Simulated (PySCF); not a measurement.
Geometry:
```
atom   x (Å)   y (Å)   z (Å)
 Se1   0.027  -0.023  -1.627
 Ge2   1.756  -0.021  -0.026
  H3   3.067   0.067  -0.822
  H4   1.710  -1.316   0.804
  H5   1.605   1.195   0.906
 Ge6  -1.725   0.005  -0.052
  H7  -3.018  -0.183  -0.859
  H8  -1.745   1.351   0.695
  H9  -1.545  -1.144   0.957
```

Geometry: PBE0-D3(BJ)/def2-SVP; GIAO absolute shieldings from PySCF, gas phase, non-relativistic, averaged over equivalent atoms.

At PBE0/pcSseg-1 (pcSseg-2 on Ge) (197 basis functions, 88 s wall time on 1 thread of an Intel Xeon, shared host):
```json
{"atoms": "Se1", "σ (ppm)": "2403.0"}
{"atoms": "Ge2/Ge6", "σ (ppm)": "1504.6"}
{"atoms": "H3/H4/H5/H7/H8/H9", "σ (ppm)": "26.50"}
```

**Question.** Predict the values at B3LYP/pcSseg-1 (pcSseg-2 on Ge) on the same geometry.

**Answer.** 
| atoms | σ at B3LYP/pcSseg-1 (pcSseg-2 on Ge) | change |
| --- | --- | --- |
| Se1 | 2310.5 | -92.5 |
| Ge2/Ge6 | 1461.0 | -43.6 |
| H3/H4/H5/H7/H8/H9 | 26.65 | +0.15 |

The largest change is at Se1 (selenium bonded to 2 Ge). Cost: 197 basis functions, 60 s wall time on 1 thread of an Intel Xeon, shared host.

Relativistic effects, spin–orbit coupling among them, are left out; they matter for Ge, Se and for the light atoms bonded to it.
